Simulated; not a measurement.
Task: The mean radii <r> (bohr) of the occupied orbitals of an atom or ion are listed with their occupations. All-electron calculation, Dirac Kohn-Sham, LDA (Slater exchange, Perdew-Zunger correlation), spin-unpolarised, spherical densities, finite nucleus; Fermi nuclear charge, rms radius of each element as measured or else 0.836 A^(1/3) + 0.57 fm. Program: a radial shooting solver on a logarithmic mesh with Libxc functionals.

orbital  occ.       <r>
1s1/2       2  0.008833
2s1/2       2   0.03615
2p1/2       2   0.02739
2p3/2       4   0.04196
3s1/2       2   0.09683
3p1/2       2   0.08870
3p3/2       4    0.1147
3d3/2       4   0.09741
3d5/2       6    0.1042
4s1/2       2    0.2080
4p1/2       2    0.2025
4p3/2       4    0.2493
4d3/2       4    0.2401
4d5/2       6    0.2520
4f5/2       6    0.2307
4f7/2       8    0.2362
5s1/2       2    0.4076
5p1/2       2    0.4109
5p3/2       4    0.4999
5d3/2       4    0.5221
5d5/2       6    0.5470
6s1/2       2    0.8059
6p1/2       2    0.8446
5f5/2       6    0.6062
5f7/2       8    0.6204
6p3/2       4     1.055
6d3/2       4     1.262
6d5/2       6     1.344
7s1/2       2     1.808
7p1/2       2     2.089
7p3/2       4     2.969

Name the element and its charge. Open shells, if any, fill j = l - 1/2 first.

Result: Z = 118, oganesson, charge 0: Og in [Rn] 5f14 6d10 7s2 7p6. The 1s radius gives Z: for a bare nucleus <r> = (2 gamma + 1)/(2Z) with gamma = sqrt(1 - (Z/c)^2), 0.008546 bohr for Z = 118, and screening makes it slightly larger (0.008833 here). The occupations add up to 118, and the charge is Z minus that.

Timing: the run behind this took 0.26 s on one thread (processor not recorded).
